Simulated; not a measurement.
Species: the fermium ion Fm3+. Configuration: [Rn] 5f8 7s1 7p2 (not the ground configuration).

Calculated with a radial shooting solver on a logarithmic mesh with Libxc functionals: Dirac Kohn-Sham, PBE, spin-unpolarised, spherical densities, point nucleus; open shells fill j = l - 1/2 first.

Energy parts (hartree):
part                       energy
total                 -34919.3154
kinetic                45299.0171
electron-nucleus      -92318.4131
Hartree                12659.0939
exchange-correlation    -559.0134

Orbitals (lengths in bohr, moments of r in powers of bohr; r(max) is where P^2 peaks; r(90%) holds 90 % of the orbital's charge):
\begin{tabular}{lrrrrrr}
orbital & occ. & eigenvalue (hartree) & r(max) & <r^2> & r(90%) & small-component weight \\ \hline
1s1/2 & 2 & -5241.329 & 0.006885 & 0.0002039 & 0.0224 & 1.56e-01 \\
2s1/2 & 2 & -1012.936 & 0.04243 & 0.002964 & 0.0787 & 3.74e-02 \\
2p1/2 & 2 & -978.6751 & 0.02950 & 0.002003 & 0.0677 & 3.75e-02 \\
2p3/2 & 4 & -763.4710 & 0.03955 & 0.003160 & 0.0828 & 3.05e-02 \\
3s1/2 & 2 & -263.8423 & 0.1205 & 0.01928 & 0.191 & 1.30e-02 \\
3p1/2 & 2 & -248.4004 & 0.1110 & 0.01718 & 0.184 & 1.29e-02 \\
3p3/2 & 4 & -197.7274 & 0.1307 & 0.02321 & 0.212 & 1.08e-02 \\
3d3/2 & 4 & -174.3721 & 0.09985 & 0.01723 & 0.188 & 1.07e-02 \\
3d5/2 & 6 & -164.6586 & 0.1049 & 0.01880 & 0.196 & 1.03e-02 \\
4s1/2 & 2 & -71.90782 & 0.2672 & 0.08790 & 0.399 & 4.87e-03 \\
4p1/2 & 2 & -64.80979 & 0.2626 & 0.08684 & 0.400 & 4.76e-03 \\
4p3/2 & 4 & -51.04864 & 0.2998 & 0.1125 & 0.454 & 3.96e-03 \\
4d3/2 & 4 & -40.10975 & 0.2864 & 0.1095 & 0.456 & 3.74e-03 \\
4d5/2 & 6 & -37.67207 & 0.2967 & 0.1173 & 0.471 & 3.55e-03 \\
4f5/2 & 6 & -23.26324 & 0.2475 & 0.1061 & 0.464 & 3.21e-03 \\
4f7/2 & 8 & -22.58590 & 0.2519 & 0.1097 & 0.471 & 3.14e-03 \\
5s1/2 & 2 & -18.13803 & 0.5434 & 0.3582 & 0.797 & 1.69e-03 \\
5p1/2 & 2 & -15.21826 & 0.5547 & 0.3817 & 0.828 & 1.59e-03 \\
5p3/2 & 4 & -11.63365 & 0.6283 & 0.4932 & 0.941 & 1.29e-03 \\
5d3/2 & 4 & -7.40934 & 0.6638 & 0.5895 & 1.04 & 1.08e-03 \\
5d5/2 & 6 & -6.87242 & 0.6865 & 0.6331 & 1.08 & 1.01e-03 \\
5f5/2 & 6 & -2.16211 & 0.7960 & 1.099 & 1.49 & 6.16e-04 \\
5f7/2 & 2 & -2.07376 & 0.8106 & 1.147 & 1.52 & 5.93e-04 \\
6s1/2 & 2 & -4.01218 & 1.116 & 1.594 & 1.69 & 4.58e-04 \\
6p1/2 & 2 & -3.07403 & 1.195 & 1.895 & 1.85 & 3.86e-04 \\
6p3/2 & 4 & -2.38946 & 1.375 & 2.539 & 2.15 & 2.91e-04 \\
7s1/2 & 1 & -1.15412 & 2.468 & 7.752 & 3.71 & 1.03e-04 \\
7p1/2 & 2 & -0.91077 & 2.779 & 9.913 & 4.21 & 8.15e-05 \\
7p3/2 & 0 & -0.78404 & 3.150 & 12.56 & 4.72 & 6.74e-05 \\
\end{tabular}

The highest occupied level is 7p1/2 at -24.783 eV. The density falls to 0.001 e/bohr^3 at r = 4.49 bohr. Summed over all electrons, <r^2> = 67.03 bohr^2, which gives a Langevin (diamagnetic) susceptibility term of -53.1 x 10^-6 cm^3/mol.

The run behind this took 0.24 s of wall time on one thread (processor not recorded).
